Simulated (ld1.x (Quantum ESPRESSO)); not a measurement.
Building the TM potential for neptunium (PBE, scalar-relativistic).

| Property | Result |
| --- | --- |
| Element | Np (Z = 93) |
| Generator | ld1.x (Quantum ESPRESSO) 7.5 |
| Type | norm-conserving Troullier–Martins (Kleinman–Bylander form) |
| Functional | PBE |
| Relativity | scalar-relativistic |
| Frozen core | [Xe] 4f14 5d10 |
| Valence charge | 15 |
| Reference configuration | 5f4 6s2 6p6 6d1 7s1 7p0 (charge +1) |
| Partial waves | 6p (bound): rc 2.20 bohr; 6d (bound): rc 4.15 bohr; 5f (bound): rc 1.75 bohr; 6s (bound): rc 1.50 bohr |
| Local potential | the s channel |
| Core correction | Bessel-smoothed model core, default radius (core density twice the valence density) |

Occupied shells without a wave of their own: 7s. They enter only through the test configuration that unscreens the potential, and ld1.x also counts them in the model core charge.

Poles of the logarithmic derivatives, all-electron (AE) and pseudo (PS). s: poles at -0.3, 2.7 (AE) and -0.3, 2.6 (PS) Ry. p: poles at -2.2, 0.5, 3.8 (AE) and -2.2, 0.5, 3.6 (PS) Ry. d: poles at -0.4, 1.8 (AE) and -0.4, 1.8 (PS) Ry. f: poles at -0.8, 1.2, 3.9 (AE) and -0.8, 1.2, 4.0 (PS) Ry. Test radius 4.48 bohr.

* Cutoffs needed: 90 Ry and 110 Ry (the cutoffs (Ry, on a coarse ladder) from which the occupation-weighted sum of valence levels, in a spherical-Bessel basis at the reference potential, stays within 10 and 1 mRy of its value at 400 Ry)
* Ghost test: no extra level below or beside the all-electron valence levels (p, d, f, s tested) (spherical-Bessel basis up to 400 Ry, 20 bohr box)
* Largest excitation error: -342 meV (all-electron minus pseudo) for 5f4 6s2 6p6 6d0 7s0 7p0, out of 7 test configurations

ld1.x takes every shell without a wave as core, so the model core holds the 7s electrons as well and exchange and correlation see them twice. This cancels in the reference configuration, but the file is broken for other ones, and its errors say nothing about a proper core correction.

The run behind this took 3 s (wall time) on one thread (processor not recorded).
